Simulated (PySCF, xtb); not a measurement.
C2H4ClFOSi, SMILES CC(=O)[Si@@H](F)Cl. Other conformers were not sampled.

Harmonic wavenumbers (cm⁻¹) from GFN2-xTB in xtb at its own minimum, in rising order: 23, 97, 124, 137, 182, 315, 385, 449, 527, 615, 633, 651, 799, 951, 967, 1129, 1357, 1440, 1444, 1734, 2413, 3013, 3024, 3044.

### Question
What does PySCF with B3LYP-D3(BJ)/def2-SVP give at its own minimum? (Estimate from the structure and the level; the computed values follow.)

### Answer
24, 104, 138, 146, 228, 337, 399, 476, 557, 638, 785, 814, 905, 940, 984, 1167, 1356, 1426, 1433, 1784, 2304, 3023, 3102, 3149. Paired by order, the mean absolute difference is 44 cm⁻¹ and the zero-point energies are 36.4 and 37.5 kcal/mol.
